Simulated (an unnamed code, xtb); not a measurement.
One start relaxed at several levels (xtb for GFN2-xTB, else the unnamed code in def2-TZVP; the unnamed code runs restricted): CH6F2Si2 (intended: SMILES F[SiH2][C@H](F)[SiH3]), H8 moved onto Si2.

```xyz
11

F     -0.3499     0.3536    -2.1104
Si    -0.7957     1.0146    -0.6241
C      0.4042     0.4636     0.6971
F      1.6822     0.8597     0.3530
Si     0.3520    -1.3960     0.8620
H     -2.1524     0.5682    -0.2741
H     -0.7748     2.4817    -0.7177
H      0.6168     1.3078    -0.9063
H      1.2942    -1.8191     1.9085
H     -1.0079    -1.8188     1.2289
H      0.7313    -2.0153    -0.4167
```
Charge 0, spin multiplicity 1.

Bonds are judged by distance (1.2 times the sum of covalent radii, 1.32 for bridging hydrogen, 1.5 where pieces are held stiffly; atoms across a flat four-ring of two O, N, S or halogen bridges, and doubly bridged s-block atoms, are not joined).

```tsv
level	first stationary point	lowering from it (kcal/mol)	final structure	point group	C–F bonds (Å)	C–Si bonds (Å)	F–Si bonds (Å)	lowest mode (cm⁻¹)	rough cost (core-s, shared machine)
GFN2-xTB	minimum	0.0	same bonds, stereoisomer F[SiH2][C@@H](F)[SiH3]	C1	1.404	1.909 to 1.924	1.613	47	-
PBE	minimum	0.0	same bonds, stereoisomer F[SiH2][C@@H](F)[SiH3]	C1	1.434	1.898 to 1.907	1.621	44	400
PBE0	minimum	0.0	same bonds, stereoisomer F[SiH2][C@@H](F)[SiH3]	C1	___	___	___	44	900
```

**Question.** Estimate the withheld PBE0 entries.

**Answer.** 
- PBE0, C–F bonds (Å): 1.411
- PBE0, C–Si bonds (Å): 1.886 to 1.897
- PBE0, F–Si bonds (Å): 1.602

PBE: Another start of this set ends 0.38 kcal/mol lower at this level (same bonds; that end against this one: another conformation, F–C–Si–F torsions 78° against 177°; C1).
PBE0: Another start of this set ends 0.35 kcal/mol lower at this level (same bonds; that end against this one: another conformation, F–C–Si–F torsions 77° against 177°; C1).
